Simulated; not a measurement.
A set of 12 reactions (group exchange), with CCSD(T)/CBS values in kJ/mol:

| reaction | ΔE |
| --- | --- |
| `C[Te]C=N` + `C=CF` → `C=C(F)[Te]C` + `C=N` | 11.9 |
| `C[CH2][Ga]([F])[F]` + `C#C` → `C#[C][Ga]([F])[F]` + `CC` | -31.8 |
| `CC(C)O[Si]F` + `C=C` → `F[SiH]` + `C=COC(C)C` | 231.6 |
| `ClCC(Cl)Cl` + `BC=O` → `BC(=O)CCl` + `ClCCl` | -24.8 |
| `B/C=C(/O)F` + `C[SiH3]` → `BC[SiH3]` + `C=C(O)F` | 33.8 |
| `C[Si](O)(Cl)Br` + SiH₄ → `C[Si](O)([SiH3])Cl` + HBr | 113.8 |
| `C#[C][SnH]([CH3])[CH3]` + SiH₄ → `[CH3][SnH]([CH3])[SiH3]` + `C#C` | 0.8 |
| `C[SiH2]SS` + `NC(O)S[SiH3]` → `C[SiH2]S[SiH3]` + `NC(O)SS` | -22.5 |
| `[SeH][SiH]1BS1` + `C=CCO` → `C=C([SeH])CO` + `B1[SiH2]S1` | 105.8 |
| `CC(C)[O][GaH][F]` + `CCCl` → `CC(C)C(C)Cl` + `[OH][GaH][F]` | -40.1 |
| `CO[Si](C)(O)F` + GeH₄ → `CO[Si](C)(F)[GeH3]` + H₂O | 109.8 |
| `B/C=C(/O)F` + `CCCS` → `BCS` + `CC/C=C(/O)F` | 55.1 |

Isolated molecules relaxed with PBE0-D4/def2-TZVP; ΔE leaves out vibrations. CBS: MP2 limit from def2 TZ/QZ plus the TZ coupled-cluster correction, frozen cores. This one scheme is used for every species. Double bonds are as drawn, so ΔE can hold a change between cis and trans. DFT in def2-TZVPP. B3LYP here is the variant with VWN-RPA as its local correlation; programs differ in this. Elements past krypton have def2 core potentials. For Br, Ga, Ge, Se, Sn, Te outer-core shells are correlated without core-valence functions, which leaves a few kJ/mol of doubt a bond. Scalar relativity is left out up to krypton. Each species was taken in one conformer, which may not be the lowest. Close contacts that the SMILES don't draw, and that count in the energies: Cl···B 2.37 Å in `BC(=O)CCl`.

Question: Give the mean, mean absolute and largest difference (level minus CCSD(T)/CBS, kJ/mol) for: B3LYP-D4, ωB97M-V, B2PLYP, PBE, r2SCAN, PBE0, B3LYP, HF/def2-TZVPP, CCSD(T)/def2-TZVPP, HF/def2-QZVPP, MP2/def2-QZVPP, SCS-MP2/def2-QZVPP, HF/CBS(def2), CCSD/CBS(def2). (Best estimate.)

Answer: Computed: 
```
             level  mean  mean absolute  largest
          B3LYP-D4   1.4            4.5     15.0
           ωB97M-V   1.0            2.8      7.6
            B2PLYP   2.6            4.2     10.3
               PBE  -2.0            8.6    -14.2
            r2SCAN   1.7            5.8     10.2
              PBE0  -1.7            6.5    -12.7
             B3LYP   2.4            5.7     18.8
     HF/def2-TZVPP   5.8           11.0     34.4
CCSD(T)/def2-TZVPP  -0.5            3.4     -9.1
     HF/def2-QZVPP   6.0           11.2     35.8
    MP2/def2-QZVPP   1.7            4.6      9.9
SCS-MP2/def2-QZVPP   2.0            4.1      9.6
      HF/CBS(def2)   6.0           11.3     36.0
    CCSD/CBS(def2)   0.3            1.4      3.8
```

The largest T1 diagnostic in the set is 0.021, for `BC=O` (customary mark 0.02).

CCSD(T)/CBS is a level of theory with its own doubt, and the functionals carry their triple-zeta basis error, so these figures describe this set and don't rank the functionals.

Wall times of runs on species here (2 to 17 atoms): PBE0-D4/def2-TZVPP single point (45 runs), 0.2 to 14 s each on 2 to 4 threads, plus one NVIDIA H100 GPU for 7 of the runs; B97M-V/def2-TZVPP single point (35 runs), 0.55 to 25 s each on 2 to 4 threads, plus one NVIDIA H100 GPU for 3 of the runs; wB97M-V/def2-TZVPP single point (45 runs), 0.55 to 37 s each on 2 to 4 threads, plus one NVIDIA H100 GPU for 7 of the runs; PBE0-D4/def2-TZVP relaxation (45 runs), 0.8 s to 3.3 min each on 2 to 4 threads, plus one NVIDIA H100 GPU for 7 of the runs; MP2/def2-QZVPP single point (34 runs), 3.3 to 83 s each on 2 to 4 threads, plus one NVIDIA H100 GPU for 7 of the runs; PBE0-D4/def2-TZVP vibrational analysis (34 runs), 0.8 s to 6.7 min each on 2 to 4 threads, plus one NVIDIA H100 GPU for 2 of the runs. They ran on various AMD EPYC, Arm Neoverse and Intel Xeon processors (where recorded). Some hosts and some GPUs were shared, so the times are rough. The program was a development build.
